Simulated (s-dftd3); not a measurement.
C3H12AsIn, triplet, at the geometry of the source list (a higher spin typed on purpose: for a closed-shell molecule this is an excited state); D3(bjm) for bp86 run with s-dftd3.

The s-dftd3 input:
```
$ s-dftd3 mol.xyz --bjm bp86 --json dftd3.json --noedisp --grad

# file mol.xyz
17

In     0.06800000     0.43760000     0.80770000
C      2.29200000     0.47700000     0.60500000
H      2.70570000    -0.51210000     0.79990000
H      2.74940000     1.18710000     1.29310000
H      2.54790000     0.77200000    -0.41210000
C     -0.95010000    -1.25880000     1.85050000
H     -1.33480000    -1.93960000     1.09290000
H     -1.78440000    -0.91460000     2.46100000
H     -0.25290000    -1.80350000     2.48470000
C     -1.15000000     2.10770000    -0.04720000
H     -1.97940000     2.37910000     0.60560000
H     -1.55730000     1.77670000    -1.00210000
H     -0.53670000     2.99090000    -0.21900000
As    -0.14720000    -1.12860000    -1.99380000
H      0.74230000    -2.21150000    -2.52250000
H     -0.07770000    -0.45570000    -3.32970000
H     -1.33480000    -1.90360000    -2.47380000
```

It wrote (shortened):

```
-----------------------------------
 s i m p l e   D F T - D 3  v1.4.0
-----------------------------------

Rational (Becke-Johnson) damping: bp86-D3(BJ)
---------------------
  s6         1.0000
  s8         3.1403
  s9         0.0000
  a1         0.8218
  a2         2.7282
 alp        14.0000
--------------------

Dispersion energy:      -1.6808082990803E-02 Eh

Gradient norm:           1.3507497143344E-03 Eh/a0
--------------------------------------------------
     #    Z           dE/dx      dE/dy      dE/dz
--------------------------------------------------
     1   49 In    1.627E-05  1.064E-04  1.957E-04
     2    6 C     4.113E-04  7.064E-05  8.323E-05
     3    1 H     2.181E-04  2.225E-05  6.932E-05
     4    1 H     1.279E-04  4.023E-05  5.724E-05
     5    1 H     2.274E-04  6.624E-05  4.301E-05
     6    6 C    -1.718E-04 -2.395E-04  3.077E-04
     7    1 H    -9.438E-05 -1.199E-04  1.749E-04
     8    1 H    -6.901E-05 -7.341E-05  1.373E-04
     9    1 H    -6.077E-05 -9.716E-05  1.550E-04
    10    6 C    -2.144E-04  3.716E-04 -3.016E-05
    11    1 H    -8.351E-05  1.492E-04  1.336E-05
    12    1 H    -1.230E-04  2.013E-04  4.978E-07
    13    1 H    -7.769E-05  1.812E-04  2.601E-06
    14   33 As   -8.100E-05 -4.211E-04 -7.457E-04
    15    1 H     4.641E-05 -1.253E-04 -1.235E-04
    16    1 H     9.846E-06 -2.808E-05 -1.969E-04
    17    1 H    -8.167E-05 -1.045E-04 -1.437E-04
--------------------------------------------------

Virial:
--------------------------------------------------
      component           x          y          z
--------------------------------------------------
          x       6.978E-03  5.519E-05  1.507E-04
          y       5.519E-05  7.457E-03  9.713E-04
          z       1.507E-04  9.713E-04  8.734E-03
--------------------------------------------------

[Info] JSON dump of results written to 'dftd3.json'
```
